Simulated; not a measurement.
Consider the ligand exchange at a B–C bond: `BC/C(C)=C\F` + `CNC` → `BN(C)C` + `CC(C)=CF`.

Isolated molecules relaxed with PBE0-D4/def2-TZVP; ΔE leaves out vibrations. CBS: MP2 limit from def2 TZ/QZ plus the TZ coupled-cluster correction, frozen cores. Functionals use def2-TZVPP. One conformer a species, not always the lowest.

CCSD(T)/CBS gives -160.8 kJ/mol.

**Question.** Another level gave -165.7 kJ/mol. Which?
A. HF/def2-TZVPP
B. B2PLYP/def2-TZVPP
C. r2SCAN/def2-TZVPP
D. CCSD(T)/def2-TZVPP

**Answer.** B. B2PLYP -165.7, CCSD(T)/def2-TZVPP -161.4, r2SCAN -154.4, HF/def2-TZVPP -174.8 kJ/mol.

Largest T1 diagnostic among the species: 0.012.

In def2-TZVPP, CCSD(T) changes the Hartree–Fock value by +13.4 kJ/mol (the triples alone add +2.7 kJ/mol) and MP2 changes it by +18.7 kJ/mol.

CCSD(T)/CBS has its own doubt, a few kJ/mol and more with outer-core shells, so smaller differences from it don't rank the levels.

Wall times of runs on species here: PBE0-D4/def2-TZVP vibrational analysis (2 runs), 67 s to 5 min each. They ran on 2 threads (processor not recorded). Development build of the program.
